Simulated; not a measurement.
Computed with an electronic-structure code on PBE0-D4/def2-TZVP structures; ΔE is electronic, products minus reactants. CCSD(T)/CBS adds triple-zeta CCSD(T) − MP2 to the extrapolated MP2 energy (def2 sets, frozen cores). This one scheme is used for every species. Functionals use def2-TZVPP. For Ge outer-core shells are correlated without core-valence functions, which leaves a few kJ/mol of doubt a bond. Scalar relativity is left out up to krypton. Each species was taken in one conformer, which may not be the lowest.

Consider the cleavage of the Si–Ge bond: `F[Si](Cl)(Cl)[GeH3]` + `N=C=O` → `O=C=N[Si](F)(Cl)Cl` + GeH₄.

| level | ΔE (eV) |
| --- | --- |
| PBE0-D4 | -0.77 |
| PBE | -0.66 |
| r2SCANh | -0.87 |
| r2SCAN0 | -0.90 |
| HF/def2-SVP | -1.15 |
| HF/def2-QZVPP | -1.16 |
| HF/CBS(def2) | -1.16 |
| CCSD/CBS(def2) | -0.89 |

(1) What does CCSD(T)/CBS give? (Estimate.)

Largest T1 diagnostic among the species: 0.018.

## Answers

(1) Computed: -0.86 eV. The listed levels differ from it by 0.09, 0.20, -0.01, -0.04, -0.29, -0.30, -0.30, -0.03 eV.

From r2SCAN to r2SCAN0 (25 % exact exchange), in def2-TZVPP and without D4, ΔE moves by −0.05 eV. In def2-TZVPP, CCSD(T) changes the Hartree–Fock value by +0.24 eV (the triples alone add +0.03 eV) and MP2 changes it by +0.19 eV.

CCSD(T)/CBS has its own doubt, a few kJ/mol and more with outer-core shells, so smaller differences from it don't rank the levels.

Wall-clock times of runs on species here (4 to 8 atoms): PBE0-D4/def2-TZVPP single point (4 runs), 0.7 to 4.7 s each; CCSD(T)/def2-TZVPP single point (4 runs), 2.8 s to 3.1 min each. They ran on 2 to 4 threads of Arm Neoverse V2 (where recorded). Some hosts were shared, and the program was a development build.
